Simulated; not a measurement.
Calculated with an electronic-structure code (gas phase, PBE0-D4/def2-TZVP geometries, no zero-point term in ΔE). CCSD(T)/CBS is the MP2 limit (def2-TZVPP, def2-QZVPP) plus CCSD(T) − MP2 in def2-TZVPP, frozen cores. Functionals use def2-TZVPP. B3LYP here is the variant with VWN-RPA as its local correlation; programs differ in this. Elements past krypton have def2 core potentials. For Ge, In outer-core shells are correlated without core-valence functions, which leaves a few kJ/mol of doubt a bond. Scalar relativity is left out up to krypton. Each species was taken in one conformer, which may not be the lowest.

Consider the ligand exchange at the In–N bond: `CC(C)(C)[NH][InH2]` + `C[NH][GeH3]` → `C[N]([GeH3])[InH2]` + `CC(C)(C)N`.

**Question.** Is it downhill or uphill in electronic energy at CCSD(T)/CBS, and by how much? (Best estimate.)

**Answer.** The calculation gave: Downhill: ΔE = -10.9 kJ/mol.

**Question.** What do these levels give: B3LYP-D4, r2SCAN0-D4, r2SCAN0, CCSD(T)/def2-SVP, HF/CBS(def2), CCSD/CBS(def2)? (An estimate is asked.)

**Answer.** The calculation gave: B3LYP-D4 -7.2, r2SCAN0-D4 -9.4, r2SCAN0 -10.0, CCSD(T)/def2-SVP -12.7, HF/CBS(def2) -10.5, CCSD/CBS(def2) -10.8 kJ/mol.

Largest T1 diagnostic among the species: 0.015.

Leaving LDA and LC-ωPBE aside and taking each functional with its dispersion term where it has one, the values, not all of them listed here, spread over 4.5 kJ/mol, from PBE-QIDH to BLYP-D4.

Wall-clock times of runs on species here (10 to 18 atoms): BLYP-D4/def2-TZVPP single point (4 runs), 2.7 to 4.3 s each on 2 to 4 threads, plus one NVIDIA H100 GPU for 2 of the runs; PBE0-D4/def2-TZVP vibrational analysis (3 runs), 88 s to 5.1 min each on 2 to 4 threads, plus one NVIDIA H100 GPU for one of the runs. The processor was AMD EPYC 7R13 (where recorded). Some hosts and some GPUs were shared, and the program was a development build.
